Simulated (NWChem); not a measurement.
System: BNH6O; SMILES of its parts BO.N

The following NWChem deck was run.

```
start job
memory heap 200 mb stack 900 mb global 1100 mb
geometry units angstroms noautosym nocenter noautoz
  B     -0.605960     0.247953    -0.003586
  H     -1.272085     0.179063     1.029794
  H     -1.278536     0.183968    -1.036660
  O      0.426502     1.232362     0.031792
  H      0.508094     1.673416    -0.814834
  N      0.191342    -1.236085     0.029664
  H      0.776214    -1.373571    -0.795794
  H     -0.465866    -2.013575     0.099319
  H      0.802102    -1.253937     0.847772
end
basis spherical
  * library pcsseg-1
end
dft
  xc kt2
  iterations 150
end
property
  shielding
end
task dft property
```

Parts of the log:

```
             Northwest Computational Chemistry Package (NWChem) 7.3.0
             --------------------------------------------------------

                             Geometry "geometry" -> ""
                             -------------------------

 Output coordinates in angstroms (scale by  1.889725989 to convert to a.u.)

  No.       Tag          Charge          X              Y              Z
 ---- ---------------- ---------- -------------- -------------- --------------
    1 B                    5.0000    -0.60596000     0.24795300    -0.00358600
    2 H                    1.0000    -1.27208500     0.17906300     1.02979400
    3 H                    1.0000    -1.27853600     0.18396800    -1.03666000
    4 O                    8.0000     0.42650200     1.23236200     0.03179200
    5 H                    1.0000     0.50809400     1.67341600    -0.81483400
    6 N                    7.0000     0.19134200    -1.23608500     0.02966400
    7 H                    1.0000     0.77621400    -1.37357100    -0.79579400
    8 H                    1.0000    -0.46586600    -2.01357500     0.09931900
    9 H                    1.0000     0.80210200    -1.25393700     0.84777200

 Effective nuclear repulsion energy (a.u.)      78.0849163922

                              NWChem Property Module
                              ----------------------

  itol2e modified to match energy
  convergence criterion.

                                 NWChem DFT Module
                                 -----------------

 Summary of "ao basis" -> "ao basis" (spherical)
 ------------------------------------------------------------------------------
       Tag                 Description            Shells   Functions and Types
 ---------------- ------------------------------  ------  ---------------------
 B                          pcsseg-1                 7       17   3s3p1d
 H                          pcsseg-1                 3        5   2s1p
 O                          pcsseg-1                 7       17   3s3p1d
 N                          pcsseg-1                 7       17   3s3p1d

  itol2e modified to match energy
  convergence criterion.

            General Information
            -------------------
          SCF calculation type: DFT
          Wavefunction type:  closed shell.
          No. of atoms     :     9
          No. of electrons :    26
           Alpha electrons :    13
            Beta electrons :    13
          Charge           :     0
          Spin multiplicity:     1
          Use of symmetry is: off; symmetry adaption is: off
          Maximum number of iterations: 150
          AO basis - number of functions:    81
                     number of shells:    39
          Convergence on energy requested:  1.00D-07
          Convergence on density requested:  1.00D-05
          Convergence on gradient requested:  5.00D-04

              XC Information
              --------------
                          KT2 Method XC Functional
                        Slater Exchange Functional  1.072 local
                           KT1 gradient correction  1.000 non-local
            Perdew 1991 LDA Correlation Functional  0.577 local

             Grid Information
             ----------------
          Grid used for XC integration:  fine
          Radial quadrature: Mura-Knowles
          Angular quadrature: Lebedev.
          Tag              B.-S. Rad. Rad. Pts. Rad. Cut. Ang. Pts.
          ---              ---------- --------- --------- ---------
          B                   0.85       70           9.0       590
          H                   0.35       60          11.0       590
          O                   0.60       70          10.0       590
          N                   0.65       70          10.0       590
          Grid pruning is: on
          Number of quadrature shells:   570
          Spatial weights used:  Erf1

      Superposition of Atomic Density Guess
      -------------------------------------

 Sum of atomic energies:        -156.54682918

      Non-variational initial energy
      ------------------------------

 Total energy =    -157.989495
 1-e energy   =    -365.975449
 2-e energy   =     129.901038
 HOMO         =      -0.350315
 LUMO         =       0.056678

   convergence    iter        energy       DeltaE   RMS-Dens  Diis-err
 ---------------- ----- ----------------- --------- --------- ---------
 d= 0,ls=0.0,diis     1   -160.8098391572 -2.39D+02  2.10D-02  5.06D-01
 d= 0,ls=0.0,diis     2   -160.7095520975  1.00D-01  1.52D-02  1.64D+00
 d= 0,ls=0.0,diis     3   -160.8769458584 -1.67D-01  1.57D-03  3.48D-02
 d= 0,ls=0.0,diis     4   -160.8799661267 -3.02D-03  4.37D-04  2.20D-03
 d= 0,ls=0.0,diis     5   -160.8801425393 -1.76D-04  1.73D-04  5.55D-04
  Resetting Diis
 d= 0,ls=0.0,diis     6   -160.8802041710 -6.16D-05  3.04D-05  1.41D-05
 d= 0,ls=0.0,diis     7   -160.8802055736 -1.40D-06  2.12D-05  1.30D-06
 d= 0,ls=0.0,diis     8   -160.8802055070  6.66D-08  1.08D-05  1.80D-06
 d= 0,ls=0.0,diis     9   -160.8802057615 -2.55D-07  1.05D-06  9.48D-09
 d= 0,ls=0.0,diis    10   -160.8802057623 -8.32D-10  3.75D-07  1.71D-09

         Total DFT energy =     -160.880205762334
      One electron energy =     -369.793637856623
           Coulomb energy =      155.131010122895
    Exchange-Corr. energy =      -24.302494420803
 Nuclear repulsion energy =       78.084916392196

 Numeric. integr. density =       26.000000938264

                       DFT Final Molecular Orbital Analysis
                       ------------------------------------

 Vector   11  Occ=2.000000D+00  E=-2.873506D-01
              MO Center= -2.7D-01,  7.1D-01,  3.2D-01, r^2= 1.9D+00
   Bfn.  Coefficient  Atom+Function         Bfn.  Coefficient  Atom+Function
  ----- ------------  ---------------      ----- ------------  ---------------
    18      0.283019  2 H  s                 35      0.254241  4 O  py
    38      0.222313  4 O  py                12      0.191878  1 B  pz
    36      0.182357  4 O  pz                 7     -0.173234  1 B  px
    39      0.159467  4 O  pz                 9      0.144299  1 B  pz
    32      0.133831  4 O  py                 4     -0.097848  1 B  px

 Vector   12  Occ=2.000000D+00  E=-2.276961D-01
              MO Center= -1.5D-01,  6.1D-01, -2.8D-01, r^2= 2.2D+00
   Bfn.  Coefficient  Atom+Function         Bfn.  Coefficient  Atom+Function
  ----- ------------  ---------------      ----- ------------  ---------------
    34      0.311412  4 O  px                37      0.310320  4 O  px
    23      0.307896  3 H  s                 24      0.209460  3 H  s
    52     -0.195260  6 N  s                 31      0.165980  4 O  px
     9     -0.138347  1 B  pz                35     -0.131853  4 O  py
    38     -0.128415  4 O  py                60     -0.121026  6 N  py

 Vector   13  Occ=2.000000D+00  E=-2.054683D-01
              MO Center= -3.2D-01,  6.4D-01,  2.2D-01, r^2= 2.2D+00
   Bfn.  Coefficient  Atom+Function         Bfn.  Coefficient  Atom+Function
  ----- ------------  ---------------      ----- ------------  ---------------
    18      0.309458  2 H  s                 19      0.262124  2 H  s
    38     -0.246320  4 O  py                35     -0.223453  4 O  py
    36     -0.208365  4 O  pz                39     -0.196844  4 O  pz
    23     -0.186343  3 H  s                 24     -0.184091  3 H  s
     9      0.174858  1 B  pz                52     -0.152822  6 N  s

 Vector   14  Occ=0.000000D+00  E=-1.602525D-02
              MO Center=  4.0D-01, -1.5D+00, -5.8D-02, r^2= 4.1D+00
   Bfn.  Coefficient  Atom+Function         Bfn.  Coefficient  Atom+Function
  ----- ------------  ---------------      ----- ------------  ---------------
    52      0.994962  6 N  s                 68     -0.680978  7 H  s
     3      0.676141  1 B  s                 73     -0.670234  8 H  s
    78     -0.548142  9 H  s                 60     -0.271271  6 N  py
    24     -0.246566  3 H  s                 51      0.245104  6 N  s
    19     -0.180405  2 H  s                 46     -0.170954  5 H  s

[...]

          -----------------------------------------
          Chemical Shielding Tensors (GIAO, in ppm)
          -----------------------------------------

                                NWChem CPHF Module
                                ------------------

  scftype          =     RHF
  nclosed          =       13
  nopen            =        0
  variables        =      884
  # of vectors     =        3
  tolerance        = 0.10D-03
  level shift      = 0.00D+00
  max iterations   =       50
  max subspace     =       30

 SCF residual:    9.5602362947531479E-006

Iterative solution of linear equations
  No. of variables      884
  No. of equations        3
  Maximum subspace       30
        Iterations       50
       Convergence  1.0D-04

   iter   nsub   residual    time
   ----  ------  --------  ---------
     1      3    3.95D-06      21.6

      Atom:    1  B
        Diamagnetic
    192.6169      0.9661      1.7363
      0.9661    199.9324      0.7663
      1.7363      0.7663    185.6638

        Paramagnetic
    -81.9784      5.1027     -2.8852
      5.1027    -88.9786      1.2895
     -2.8852      1.2895    -93.3852

        Total Shielding Tensor
    110.6386      6.0689     -1.1489
      6.0689    110.9538      2.0558
     -1.1489      2.0558     92.2786

           isotropic =     104.6237
          anisotropy =      18.3931

          Principal Components and Axis System
                 1           2           3
              116.8857    105.1209     91.8643

      1         0.6939      0.7123      0.1054
      2         0.7195     -0.6803     -0.1395
      3         0.0277     -0.1726      0.9846

      Atom:    2  H
        Diamagnetic
     30.1620     -0.7842     -6.0666
     -0.7842     27.1302      0.3434
     -6.0666      0.3434     30.9948

        Paramagnetic
     -1.7628      0.2842      3.2076
      0.2842      1.2191     -0.1864
      3.2076     -0.1864     -4.4558

        Total Shielding Tensor
     28.3991     -0.5001     -2.8590
     -0.5001     28.3492      0.1570
     -2.8590      0.1570     26.5390

           isotropic =      27.7625
          anisotropy =       4.2355

          Principal Components and Axis System
                 1           2           3
               30.5861     28.2459     24.4553

      1         0.7933      0.1505      0.5900
      2        -0.2172      0.9752      0.0433
      3        -0.5688     -0.1625      0.8063

      Atom:    3  H
        Diamagnetic
     30.4237     -0.1258      6.1426
     -0.1258     27.1441     -0.2269
      6.1426     -0.2269     31.1566

        Paramagnetic
     -1.6217      0.2569     -3.5308
      0.2569      1.0661      0.1769
     -3.5308      0.1769     -4.8769

        Total Shielding Tensor
     28.8020      0.1311      2.6118
      0.1311     28.2102     -0.0500
      2.6118     -0.0500     26.2797

           isotropic =      27.7640
          anisotropy =       4.0206

          Principal Components and Axis System
                 1           2           3
               30.4444     28.2106     24.6370

      1         0.8468     -0.0154     -0.5317
      2         0.0378      0.9988      0.0313
      3         0.5306     -0.0467      0.8463

      Atom:    4  O
        Diamagnetic
    387.3539     14.2928     -2.5194
     14.2928    396.3582    -10.0211
     -2.5194    -10.0211    387.5622

        Paramagnetic
   -103.7897    -44.5181     21.0633
    -44.5181   -104.0943      8.6839
     21.0633      8.6839   -124.7259

        Total Shielding Tensor
    283.5642    -30.2253     18.5439
    -30.2253    292.2639     -1.3372
     18.5439     -1.3372    262.8363

           isotropic =     279.5548
          anisotropy =      62.9771

          Principal Components and Axis System
                 1           2           3
              321.5395    271.4367    245.6882

      1        -0.6721      0.3745      0.6388
      2         0.7044      0.5894      0.3956
      3        -0.2284      0.7158     -0.6599

      Atom:    5  H
        Diamagnetic
     24.5138      4.3638     -2.8816
      4.3638     32.1939    -10.2222
     -2.8816    -10.2222     37.2268

        Paramagnetic
      0.9845     -1.6738      1.6456
     -1.6738     -1.6609      2.3561
      1.6456      2.3561     -2.1807

        Total Shielding Tensor
     25.4983      2.6900     -1.2361
      2.6900     30.5330     -7.8660
     -1.2361     -7.8660     35.0461

           isotropic =      30.3592
          anisotropy =      16.5658

          Principal Components and Axis System
                 1           2           3
               41.4030     26.2428     23.4316

      1        -0.1628      0.7521     -0.6386
      2        -0.6046      0.4355      0.6670
      3         0.7797      0.4947      0.3838

      Atom:    6  N
        Diamagnetic
    314.3037      2.3904     -0.5473
      2.3904    315.1931      0.2008
     -0.5473      0.2008    315.1462

        Paramagnetic
   -108.0319     -0.5856     -2.1970
     -0.5856    -96.9545      0.5471
     -2.1970      0.5471   -128.8171

        Total Shielding Tensor
    206.2718      1.8048     -2.7443
      1.8048    218.2386      0.7479
     -2.7443      0.7479    186.3291

           isotropic =     203.6132
          anisotropy =      22.3430

          Principal Components and Axis System
                 1           2           3
              218.5085    206.4027    185.9283

      1         0.1435      0.9802      0.1363
      2         0.9896     -0.1407     -0.0305
      3         0.0108     -0.1392      0.9902

      Atom:    7  H
        Diamagnetic
     28.9219     -2.0122     -8.1395
     -2.0122     26.0341      2.7684
     -8.1395      2.7684     34.0366

        Paramagnetic
     -0.2557      0.1943      3.0861
      0.1943     -0.2807     -0.5970
      3.0861     -0.5970     -0.7240

        Total Shielding Tensor
     28.6662     -1.8179     -5.0535
     -1.8179     25.7534      2.1715
     -5.0535      2.1715     33.3126

           isotropic =      29.2441
          anisotropy =      11.9924

          Principal Components and Axis System
                 1           2           3
               37.2390     25.6391     24.8541

      1        -0.5302      0.6492      0.5454
      2         0.2378     -0.5035      0.8306
      3         0.8139      0.5700      0.1126

      Atom:    8  H
        Diamagnetic
     30.1929      8.4509     -0.9128
      8.4509     35.5427     -0.9713
     -0.9128     -0.9713     23.6209

        Paramagnetic
     -0.7481     -2.0158      0.3763
     -2.0158     -2.2670      0.1902
      0.3763      0.1902      0.5536

        Total Shielding Tensor
     29.4448      6.4350     -0.5365
      6.4350     33.2757     -0.7811
     -0.5365     -0.7811     24.1745

           isotropic =      28.9650
          anisotropy =      13.7603

          Principal Components and Axis System
                 1           2           3
               38.1385     24.6487     24.1078

      1         0.5963      0.8027     -0.0143
      2         0.7999     -0.5926      0.0948
      3        -0.0677      0.0680      0.9954

      Atom:    9  H
        Diamagnetic
     29.1525     -1.2388      8.2588
     -1.2388     25.6697     -1.4249
      8.2588     -1.4249     33.6864

        Paramagnetic
     -0.6668      0.2614     -3.0737
      0.2614     -0.1065      0.4172
     -3.0737      0.4172     -0.6257

        Total Shielding Tensor
     28.4856     -0.9774      5.1850
     -0.9774     25.5632     -1.0077
      5.1850     -1.0077     33.0606

           isotropic =      29.0365
          anisotropy =      11.3637

          Principal Components and Axis System
                 1           2           3
               36.6123     25.5509     24.9463

      1         0.5443     -0.3715      0.7521
      2        -0.1238      0.8512      0.5101
      3         0.8297      0.3707     -0.4173
```

Level: KT2/pcSseg-1, GIAO. Coordinates come from a PBE0/def2-SVP optimisation. The printed shielding anisotropy is the first printed principal value minus the mean of the other two.
